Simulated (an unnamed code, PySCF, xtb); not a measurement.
Energy difference 2 R1 → P1, each structure at its B3LYP-D3(BJ)/def2-SVP stationary point, reached from a drawn start (curvature not checked).
R1: AlI3 (SMILES [I][Al]([I])[I]), charge 0, multiplicity 1.
P1: Al2I6 (SMILES [I][Al-]1([I])[I+][Al-]([I])([I])[I+]1), charge 0, multiplicity 1.

```tsv
level	reaction energy (kcal/mol)
GFN1-xTB	-28.11
GFN2-xTB	-20.48
HF/def2-SVP	-6.99
HF/def2-TZVPP	-8.22
HF/def2-QZVPP	-8.22
SVWN5/def2-TZVPP	-30.47
PBE/def2-TZVPP	-20.49
PBE-D3(BJ)/def2-TZVPP	-27.09
PBE-D4/def2-TZVPP	-28.05
BLYP/def2-TZVPP	-9.26
BLYP-D3(BJ)/def2-TZVPP	-25.60
BLYP-D4/def2-TZVPP	-23.99
r2SCAN/def2-TZVPP	-22.96
r2SCAN-D3(BJ)/def2-TZVPP	-25.35
r2SCAN-D4/def2-TZVPP	-24.91
B3LYP/def2-TZVPP	-12.46
B3LYP-D3(BJ)/def2-TZVPP	-26.38
B3LYP-D4/def2-TZVPP	-25.00
PBE0/def2-TZVPP	-21.84
PBE0-D3(BJ)/def2-TZVPP	-29.00
PBE0-D4/def2-TZVPP	-28.85
M06-2X/def2-TZVPP	-23.70
wB97X-V/def2-TZVPP	-25.72
wB97M-V/def2-TZVPP	-26.32
MP2/def2-SVP	-20.93
MP2/def2-TZVPP	-26.25
MP2/def2-QZVPP	-27.71
MP2/CBS(def2-TZVPP, def2-QZVPP)	-28.77
SCS-MP2/def2-SVP	-18.14
SCS-MP2/def2-TZVPP	-22.47
SCS-MP2/def2-QZVPP	-23.64
CCSD/def2-SVP	-16.83
CCSD(T)/def2-SVP	-18.24
MP2/CBS(def2-TZVPP, def2-QZVPP) + ΔCCSD(T)/def2-SVP	-26.08
```

P less R. No zero-point or thermal terms; no spin–orbit coupling.

Cores are frozen in the correlated methods. In cc and def2 sets filled d and f shells under p-block atoms count as core. CBS(a, b) extrapolates the correlation energy as X⁻³ and adds the Hartree–Fock energy of set b.

Codes used: unnamed code (Gaussian orbitals); PySCF for M06-2X and the D3/D4 terms; xtb for the GFN methods. Each number belongs to the level named beside it. Elements past Kr take the def2 small-core potentials, without spin–orbit coupling.

The unnamed code is an electronic-structure program.
